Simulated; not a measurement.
`FC(F)(F)C(F)(F)Br` + H–F → `FC(F)(F)Br` + `FC(F)F` at 700 K and 1 bar (substitution at a C–C bond).

Gas-phase electronic energies from the program, PBE0-D4/def2-TZVP geometries. CCSD(T)/CBS adds triple-zeta CCSD(T) − MP2 to the extrapolated MP2 energy (def2 sets, frozen cores). This one scheme is used for every species. For Br outer-core shells are correlated without core-valence functions, which leaves a few kJ/mol of doubt a bond. Scalar relativity is left out up to krypton.

```
            species  CCSD(T)/CBS energy (Eh)  H − E (kJ/mol)  S (J/(mol·K))
`FC(F)(F)C(F)(F)Br`              -3148.36754           148.9          484.2
                H–F               -100.39570            45.2          198.5
       `FC(F)(F)Br`              -2910.73494            86.6          367.9
           `FC(F)F`               -338.02896           105.5          315.2
```

H − E and S are ideal-gas, rigid-rotor, harmonic terms from PBE0-D4/def2-TZVP. 1 Eh = 2625.50 kJ/mol, R = 8.31446 J/(mol·K).

**Question.** By hand: ΔE, ΔH, ΔS and ΔG.

**Answer.** ΔE = (-2910.73494) + (-338.02896) − (-3148.36754) − (-100.39570) = -0.00066 Eh = -1.7 kJ/mol. Δ(H − E) = 86.6 + 105.5 − 148.9 − 45.2 = -2.0, so ΔH = -3.7 kJ/mol. ΔS = 367.9 + 315.2 − 484.2 − 198.5 = 0.4 J/(mol·K). ΔG = -3.7 − 700 × (0.4)/1000 = -4.0 kJ/mol.

**Question.** By hand: the equilibrium constant, and the temperature at which ΔG would vanish if ΔH and ΔS stayed fixed.

**Answer.** log₁₀ K = −ΔG/(RT ln 10) = 0.3. ΔH and −TΔS have one sign here, so there is no such temperature. One of them is within its doubt of zero, so this could turn.

The number of gas molecules stays the same, so ΔS is small and ΔH decides. The sign of ΔG lies within the doubt. A doubt of 5 kJ/mol in ΔE shifts log₁₀ K by 0.4 here. These are equilibria of isolated gas molecules and say nothing of rates. Largest T1 diagnostic: 0.012 (customary marks: 0.02 for closed shells, 0.045 for open ones).

Wall-clock times of runs on species here (2 to 8 atoms): PBE0-D4/def2-TZVP relaxation (4 runs), 0.76 to 25 s each on 2 to 4 threads, plus one NVIDIA H100 GPU for one of the runs; PBE0-D4/def2-TZVP vibrational analysis (4 runs), 1.2 to 76 s each on 2 to 4 threads, plus one NVIDIA H100 GPU for one of the runs. They ran on AMD EPYC 7R13 or Arm Neoverse V2 (where recorded). Some hosts and some GPUs were shared, and the program was a development build.
